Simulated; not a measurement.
The numbers below are computed, except where a source is named.
P4+, 11 electrons, occupied as [He] 2s1 2p6 3s2 (not the ground configuration).

Code: a radial shooting solver on a logarithmic mesh with Libxc functionals. Model: scalar-relativistic Kohn-Sham, BLYP, spin-polarised, spherical densities, finite nucleus; open shells are filled with parallel spins first; Fermi nuclear charge, rms radius 3.1889 fm.

Energy parts (eV):
total: -9020.132
kinetic: 9050.948
electron-nucleus: -20746.578
Hartree: 3242.598
exchange-correlation: -567.100

Orbitals (lengths in bohr, moments of r in powers of bohr; <r^-3> diverges for s and p1/2):
orbital	occ.	eigenvalue (eV)	<r^-3>	<r^4>
1s up	1	-2175.390	-	0.0005375
1s down	1	-2173.344	-	0.0005375
2s up	1	-251.8746	-	0.1653
2s down	0	-247.9712	-	0.1691
2p up	3	-203.6701	67.92	0.1529
2p down	3	-200.1645	67.93	0.1567
3s up	1	-63.7213	-	10.49
3s down	1	-63.3697	-	10.70

The highest occupied level is 3s down at -63.370 eV. The configuration is held as typed, so some empty levels lie below it. Spin moment in Bohr magnetons: 1. Summed over all electrons, <r^2> = 7.221 bohr^2, which gives a Langevin (diamagnetic) susceptibility term of -5.72 x 10^-6 cm^3/mol. The density falls to 0.001 e/bohr^3 at r = 2.87 bohr.

Timing: the calculation behind this took 0.12 s of wall time on one thread (processor not recorded).
